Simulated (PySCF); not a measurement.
Isomers of C7H12NP, mass 141.071 u with the commonest isotopes. Theory: PBE0/pcSseg-1 in PySCF (dipole) on a GFN2-xTB geometry, gas phase. One conformer each, none proved a minimum here; rigid rotors.

Question: Order these by rotational constant B, smallest first.
A. `[CH3:1][c:2]1[cH:3][p:4][cH:5][n:6]1[CH:7]([CH3:8])[CH3:9]` with C5–N6–C7–C8 -62°
B. `[CH3:1][CH2:2][c:3]1[cH:4][p:5][cH:6][n:7]1[CH2:8][CH3:9]` with C1–C2–C3–C4 -90°, C6–N7–C8–C9 -87°
C. `[CH3:1][c:2]1[cH:3][cH:4][p:5]([N:6]([CH3:7])[CH3:8])[cH:9]1` with C4–P5–N6–C7 -161°

Answer: C (925.3 MHz), A (1112 MHz), B (1254 MHz).

Question: Order these by out-of-plane moment Σ m c² = (Ia + Ib − Ic)/2, largest first.
A. `[CH3:1][c:2]1[cH:3][cH:4][p:5]([N:6]([CH3:7])[CH3:8])[cH:9]1` with C4–P5–N6–C7 -161°
B. `[CH3:1][CH2:2][c:3]1[cH:4][p:5][cH:6][n:7]1[CH2:8][CH3:9]` with C1–C2–C3–C4 -90°, C6–N7–C8–C9 -87°
C. `[CH3:1][c:2]1[cH:3][p:4][cH:5][n:6]1[CH:7]([CH3:8])[CH3:9]` with C5–N6–C7–C8 -62°

Answer: C (55.97 u·Å²), B (39.77 u·Å²), A (38.26 u·Å²).

Question: Order these by radius of gyration √(Σ m r²/M), smallest first.
A. `[CH3:1][c:2]1[cH:3][cH:4][p:5]([N:6]([CH3:7])[CH3:8])[cH:9]1` with C4–P5–N6–C7 -161°
B. `[CH3:1][c:2]1[cH:3][p:4][cH:5][n:6]1[CH:7]([CH3:8])[CH3:9]` with C5–N6–C7–C8 -62°
C. `[CH3:1][CH2:2][c:3]1[cH:4][p:5][cH:6][n:7]1[CH2:8][CH3:9]` with C1–C2–C3–C4 -90°, C6–N7–C8–C9 -87°

Answer: B (2.136 Å), C (2.168 Å), A (2.196 Å).

```csv
SMILES,point group,Ia (u·Å²),Ib (u·Å²),Ic (u·Å²),κ,μa (D),μb (D),μc (D)
Cc1ccp(N(C)C)c1,C1,172.65,546.19,642.33,-0.87,0.19,0.18,0.68
Cc1cpcn1C(C)C,Cs,245.34,454.36,587.75,-0.58,4.00,1.59,0.00
CCc1cpcn1CC,C1,299.69,403.17,623.32,0.01,3.99,1.16,0.26
```

Run times: 3 timed runs behind this (PBE0/pcSseg-1 NMR shielding; inputs of 21 atoms) took 39 to 83 s of wall time each, on one thread of various Arm Neoverse processors. The hosts were shared, so the times are rough.
